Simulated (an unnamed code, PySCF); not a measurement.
Energy difference R1 → P1 + P2, each structure at its B3LYP-D3(BJ)/def2-SVP stationary point, reached from a drawn start (curvature not checked).
R1, H7NO4Si (SMILES N.O[Si](O)(O)O) (charge 0, multiplicity 1):
```xyz
13

O      0.06667    -0.58667    -1.20662
Si    -0.87796    -0.67034     0.11948
O     -0.64226     0.74419     0.98057
O     -2.44376    -0.91819    -0.36587
O     -0.55133    -1.86788     1.21820
H      0.85799     0.01295    -1.10808
H     -0.92949     0.69314     1.90048
H     -2.63423    -0.58754    -1.25175
H     -0.93673    -2.72695     1.01044
N      1.92363     1.27006    -0.48240
H      1.25932     1.52397     0.25570
H      2.80090     1.00782    -0.03150
H      2.10726     2.10564    -1.03864
```
P1: H4O4Si (SMILES O[Si](O)(O)O), charge 0, multiplicity 1.
P2, NH3 (SMILES N) (charge 0, multiplicity 1):
```tsv
atom	x (Å)	y (Å)	z (Å)
N	0.0000	0.0000	0.3062
H	0.0000	0.9375	-0.1021
H	0.8119	-0.4688	-0.1020
H	-0.8119	-0.4688	-0.1020
```

P less R. No zero-point or thermal terms. One arrangement of each flexible species, with no search for the lowest. No counterpoise correction.

Run with the unnamed code (Gaussian basis) for Hartree–Fock, density functionals and correlated methods; PySCF for the D3/D4 terms. No computed number here is a measurement.

**Question.** What reaction energy does wB97X-V/def2-TZVPPD give?

**Answer.** 9.5 kcal/mol

**Question.** Give the reaction energy at the level PBE0/def2-TZVPPD.

**Answer.** 9.2 kcal/mol

**Question.** Give the reaction energy at the level BLYP-D4/def2-TZVPPD.

**Answer.** 10.5 kcal/mol

The unnamed code is an electronic-structure program.
